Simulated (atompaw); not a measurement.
**bismuth (Bi): PAW (atompaw) pseudisation with PBE, scalar-relativistic reference atom.**

The input file (atompaw 4.2.0.5):

```
Bi 83
GGA-PBE scalarrelativistic loggrid 2001 logderivrange -14 5 476
6 6 5 4 0 0
6 1 2
0 0 0
c
c
c
c
v
v
c
c
c
v
v
c
c
v
c
2
1.45 1.35 1.20 0.95
n
n
y
-2
n
custom rrkj gramschmidtortho besselshape
3 -0.5 troulliermartins
1.25
1.45
1.40
1.35
1.45
1.35
PWSCFOUT
UPFDX 0.0125d0 UPFXMIN -7.d0 UPFZMESH 83.d0
END
```

Command:

```bash
atompaw < Bi.input > Bi.log
```

Resulting log (summary file):

```
[... start of the log left out ...]
   Valence                  :    -1172.95831671679980

 PAW parameters:
       lmax =            2
         rc =    1.4511889782729523
        irc =         1419
   rc_shape =    1.3545724560413714
    rc_vloc =    1.2048556070196179
    rc_core =   0.95323338608586328
   Vloc: Norm-conserving Troullier-Martins with l= 3;e=  -5.0000E-01
   Projector type: RRKJ pseudization + Gram-Schmidt ortho.
   Bessel compensation charge shape zeroed at   1.3546E+00

 Number of basis functions     6
 No.   n  nodes  l      Energy         Cp coeff         Occ
  1    5    4    0   -0.1219584E+02  0.1000000E+01  0.2000000E+01
  2    6    5    0   -0.1625067E+01 -0.4828554E-01  0.2000000E+01
  3    5    3    1   -0.7643891E+01  0.1000000E+01  0.6000000E+01
  4    6    4    1   -0.8407708E+00 -0.2187662E+00  0.2000000E+01
  5    5    2    2   -0.2586508E+01  0.1000000E+01  0.1000000E+02
  6  999    3    2   -0.2000000E+01 -0.7091820E-01  0.0000000E+00

 Eigenvalues of overlap operator (in the basis of projectors):
    1       -2.70565788E+02
    2       -4.02923769E-01
    3       -3.57527604E-03
    4        6.31948070E-01
    5        3.65221484E+00
    6        5.62835554E+00

The overlap operator has at least one negative eigenvalue!
It might be not positive definite...
Program is stopping.
This probably means that your projectors are too similar
or that your PAW basis is incomplete.
Advice: try to change your input parameters (f.i. : reference energies).
```

The run stopped because the overlap operator built from these waves and projectors is not positive definite.

The run took about 6.2 s on one core of a shared server CPU.
